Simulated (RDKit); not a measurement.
Torsional profile of SMILES O(C)CC(C)C (C₅H₁₂O), singlet. Scanned: dihedral C1–O2–C3–C4 and dihedral O2–C3–C4–C5; all other coordinates were relaxed at GFN2-xTB.

Atom numbering (GFN2-xTB optimised geometry, Å):
```
18

C      2.7266    -0.3821     0.4278
O      1.3644    -0.6988     0.5097
C      0.5253     0.3867     0.1850
C     -0.9346    -0.0570     0.2890
C     -1.8647     1.1438     0.1435
C     -1.2407    -1.1167    -0.7654
H      3.2751    -1.2827     0.6965
H      2.9914     0.4272     1.1211
H      3.0053    -0.0743    -0.5888
H      0.7419     0.7380    -0.8372
H      0.7162     1.2243     0.8760
H     -1.0689    -0.5013     1.2800
H     -2.9015     0.8272     0.2234
H     -1.7239     1.6170    -0.8263
H     -1.6698     1.8824     0.9179
H     -2.2515    -1.4976    -0.6408
H     -1.1504    -0.6945    -1.7645
H     -0.5403    -1.9416    -0.6707
```

Level of theory: MMFF94 // GFN2-xTB run with RDKit.

Energy in kJ/mol above the lowest grid point; x is the dihedral C1–O2–C3–C4 (°), y the dihedral O2–C3–C4–C5 (°).

```csv
y \ x,-150,-120,-90,-60,-30,0,30,60,90,120,150,180
180,6.5,11.9,7.4,8.6,30.7,49.5,48.7,35.9,21.1,11.6,6.1,0.4
150,12.7,18.4,14.6,20.0,33.0,42.3,36.3,22.8,20.8,17.4,12.2,6.6
120,23.2,28.2,23.3,27.2,44.0,53.7,43.8,26.7,23.3,28.1,23.2,17.3
90,13.7,18.8,20.9,22.5,36.4,42.6,34.2,21.3,16.0,19.9,14.2,8.0
60,5.7,11.2,20.4,34.2,47.3,48.7,30.5,8.6,7.3,11.6,6.1,0.0
30,17.6,23.3,29.2,48.7,73.2,76.9,56.7,30.6,16.5,22.0,17.5,11.8
0,28.9,33.1,33.2,51.1,80.2,96.6,81.0,53.1,34.9,33.9,28.6,23.1
-30,18.3,22.0,20.9,32.9,59.1,75.8,72.5,49.5,32.4,24.8,18.3,12.7
-60,7.1,12.4,18.8,27.5,43.9,58.3,45.7,31.4,19.7,12.5,7.1,1.3
-90,16.1,22.6,30.3,46.5,64.9,66.2,53.8,26.4,19.7,20.0,16.0,10.4
-120,28.6,34.0,36.2,54.4,82.5,95.2,75.4,48.7,31.0,32.8,28.7,23.0
-150,19.6,24.1,18.7,32.0,59.7,81.1,77.5,51.0,31.5,25.5,19.8,14.0
```

Points that lie below all their neighbours on the grid: x = 180, y = 60 (0.0 kJ/mol); x = 180, y = 180 (0.4 kJ/mol); x = 180, y = -60 (1.3 kJ/mol); x = 90, y = 60 (7.3 kJ/mol); x = -90, y = 180 (7.4 kJ/mol). The lowest path on the grid from the first to the second passes x = 180, y = 120 at 17.3 kJ/mol.
